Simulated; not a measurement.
Species: Fm15+. Configuration: [Hg] 5f5. Calculated with a radial shooting solver on a logarithmic mesh with Libxc functionals: Dirac Kohn-Sham, PBE, spin-unpolarised, spherical densities, point nucleus; open shells are shared between the two j in proportion to 2j + 1.

Normalised radial functions P(r) = r R(r) (large component), r in bohr:

```
   r/bohr * 5f7/2 (the largest magnitude, 1.21, reaches the edge; | marks zero)
 0.001351                             *
  0.00156                             *
 0.001802                             *
 0.002081                             *
 0.002384                             *
 0.002753                             *
 0.003179                             *
 0.003672                             *
 0.004207                             *
 0.004858                             *
  0.00561                             *
 0.006479                             *
 0.007423                             *
 0.008573                             *
 0.009901                             *
  0.01143                             *
  0.01321                             *
  0.01513                             *
  0.01747                             *
  0.02018                             *
   0.0233                             *
   0.0267                             *
  0.03083                             *
  0.03561                             *
  0.04113                             |*
  0.04712                             |*
  0.05441                             | *
  0.06284                             | *
  0.07258                             |  *
  0.08315                             |    *
  0.09603                             |     *
   0.1109                             |       *
   0.1281                             |          *
   0.1467                             |            *
   0.1695                             |             *
   0.1957                             |              *
    0.226                             |              *
    0.261                             |            *
   0.2991                             |        *
   0.3454                             |  *
   0.3989                         *   |
   0.4606                 *           |
   0.5278           *                 |
   0.6095     *                       |
   0.7039  *                          |
   0.8129  *                          |
   0.9314    *                        |
    1.076        *                    |
    1.242             *               |
    1.435                   *         |
    1.644                       *     |
    1.898                          *  |
    2.192                            *|
    2.532                             *
      2.9                             *
     3.35                             *
    3.869                             *
```

5f7/2: eigenvalue -267.71 eV, 1 radial node at r = 0.369 bohr, <r> = 0.856 bohr, 90 % of the charge inside 1.26 bohr.

The calculation behind this took 0.22 s (wall time) on one thread (processor not recorded).
